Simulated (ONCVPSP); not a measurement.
# An odd input for ONCVPSP 4.0.1 (indium)

Command:

```bash
oncvpsp.x < In.dat > In.out
```

Input:

```
# ATOM AND REFERENCE CONFIGURATION
# atsym  z   nc   nv     iexc    psfile
  In 49.00    6    4        4      upf
#
#   n    l    f
    1    0    2.00
    2    0    2.00
    2    1    6.00
    3    0    2.00
    3    1    6.00
    3    2   10.00
    4    0    2.00
    4    1    6.00
    4    2   10.00
    5    0    2.00
#
# PSEUDOPOTENTIAL AND OPTIMIZATION
# lmax
    3
#
#   l,   rc,      ep,       ncon, nbas, qcut
    0    1.30    0.00    4    8    7.00
    1    1.20    0.00    4   14   14.70
    2    1.25    0.00    5    9   10.20
    3    1.35    0.30    3    7    9.00
#
# LOCAL POTENTIAL
# lloc, lpopt,  rc(5),   dvloc0
    4    5    0.80    0.00
#
# VANDERBILT-KLEINMAN-BYLANDER PROJECTORs
# l, nproj, debl
    0    2    3.30
    1    2    2.80
    2    2    3.00
    3    1    2.90
#
# MODEL CORE CHARGE
# icmod, fcfact, rcfact
    3    1.50    1.40
#
# LOG DERIVATIVE ANALYSIS
# epsh1, epsh2, depsh
   -6.00    5.00    0.04
#
# OUTPUT GRID
# rlmax, drl
    6.00    0.01
#
# TEST CONFIGURATIONS
# ncnf
    4
# nvcnf
#   n    l    f
    5
    4    0    2.00
    4    1    6.00
    4    2   10.00
    5    0    2.00
    5    1    1.00
#
    4
    4    0    2.00
    4    1    6.00
    4    2   10.00
    5    0    1.00
#
    4
    4    0    2.00
    4    1    6.00
    4    2   10.00
    5    0    0.00
#
    5
    4    0    2.00
    4    1    6.00
    4    2    9.00
    5    0    2.00
    5    1    1.00
#
```

This is an input that runs to its end, with one change: nbas of l = 1 set to 14. The unchanged file is no sound one. Note: no bound ghost flagged; GHOST(+) flagged for s at 76.1 eV.

**Question.** How does the run end?

**Answer.** The program refuses the input: "test_data: must have ncon+3 <= nbas <= ncon+5, l= 1".

```
ONCVPSP  (Optimized Norm-Conservinng Vanderbilt PSeudopotential)
scalar-relativistic version 4.0.1

test_data: must have ncon+3 <= nbas <= ncon+5, l=   1
 for nproj=2
ERROR: test_data found   1 ERROR; stopping
```
